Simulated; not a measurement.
Results of a calculation; reference values are marked as such.
C, configuration [He] 2s1.75 2p2.25 (fractional occupations, a model configuration). Level of theory: scalar-relativistic Kohn-Sham, PBE, spin-polarised, spherical densities, point nucleus; open shells are filled with parallel spins first (a radial shooting solver on a logarithmic mesh with Libxc functionals).

Normalised radial functions P(r) = r R(r), r in bohr:

r	1s up	2p down
0.02226	0.5401	0.0028
0.0309	0.7116	0.0052
0.0429	0.9192	0.0097
0.05907	1.1492	0.0175
0.08201	1.3923	0.0316
0.1138	1.6026	0.0558
0.1568	1.7195	0.0942
0.2176	1.6845	0.1550
0.3021	1.4542	0.2426
0.4194	1.0580	0.3565
0.5775	0.6211	0.4817
0.8017	0.2661	0.5975
1.113	0.0753	0.6658
1.533	0.0127	0.6506
2.128	0.0010	0.5501
2.954	0.0000	0.3982
4.1	0.0000	0.2381
5.646	0.0000	0.1123
7.838	0.0000	0.0375

1s up: eigenvalue -273.22 eV, 0 radial nodes, <r> = 0.271 bohr, 90 % of the charge inside 0.487 bohr. 2p down (empty): eigenvalue -3.143 eV, 0 radial nodes, <r> = 1.98 bohr, 90 % of the charge inside 3.54 bohr.

Timing: the run behind this took 0.1 s on one thread (processor not recorded).
